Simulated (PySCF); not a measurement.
## How methods differ on the ionisation energy of Mt⁸²⁺

Mt⁸²⁺ [Ar] 3d9 [3d3/2^4 3d5/2^5, M_J = 5/2] → Mt⁸³⁺ [Ar] 3d8 [3d3/2^4 3d5/2^4, M_J = 4], as a difference of total energies. All numbers are calculated (PySCF 2.14, the two-component X2C-1e Hamiltonian, in an even-tempered Gaussian basis (14 s from 35 bohr⁻², ratio 2.8; 13 p from 45 bohr⁻², ratio 2.8; 8 d from 45 bohr⁻², ratio 2.8; 3 f from 160 bohr⁻², ratio 3)). Correlated levels: [Ne] frozen; the 58 highest virtual spinors dropped. "Screened" scales the spin-orbit matrix elements by Boettger's factors to mimic the two-electron term; Breit and QED terms are absent.

```tsv
method	ionisation energy (eV)
GHF (spin-free)	11836.5
GMP2 (spin-free)	11837.9
GHF (screened spin-orbit)	11667.1
GMP2 (screened spin-orbit)	11668.6
```

Breit and QED terms and the two-electron picture change are absent.

The spin-free rows relax to the high-spin LS determinant and lack the spin-orbit shift.

The labels give the starting determinants; with spin-orbit coupling the two ends relaxed to ⟨J²⟩ = 8.75, ⟨L²⟩ = 6.40, ⟨S²⟩ = 1.15 and ⟨J²⟩ = 20.00, ⟨L²⟩ = 13.83, ⟨S²⟩ = 2.04.

For comparison: 11660 ± 170 eV (theoretical estimate listed by NIST; NIST Atomic Spectra Database, ionization energies).
